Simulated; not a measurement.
Problem. The mean radii <r> (bohr) of the occupied orbitals of an atom or ion are listed with their occupations. Calculated with a radial shooting solver on a logarithmic mesh with Libxc functionals: scalar-relativistic Kohn-Sham, BLYP, spin-polarised, spherical densities, finite nucleus; Fermi nuclear charge, rms radius of each element as measured or else 0.836 A^(1/3) + 0.57 fm.

orbital  occ.      <r>
1s          2  0.01344
2s          2  0.05634
2p          6  0.05261
3s          2   0.1436
3p          6   0.1472
3d         10   0.1333
4s          2   0.2866
4p          6   0.2998

Name the element and its charge. Open shells, if any, are filled with parallel spins first.

Solution. Z = 93, neptunium, charge +57: Np57+ in [Kr]. The 1s radius gives Z: for a bare nucleus <r> = (2 gamma + 1)/(2Z) with gamma = sqrt(1 - (Z/c)^2), 0.01327 bohr for Z = 93, and screening makes it slightly larger (0.01344 here). The occupations add up to 36, and the charge is Z minus that.

Time and hardware: the calculation behind this took 0.19 s of wall time on one thread (processor not recorded).
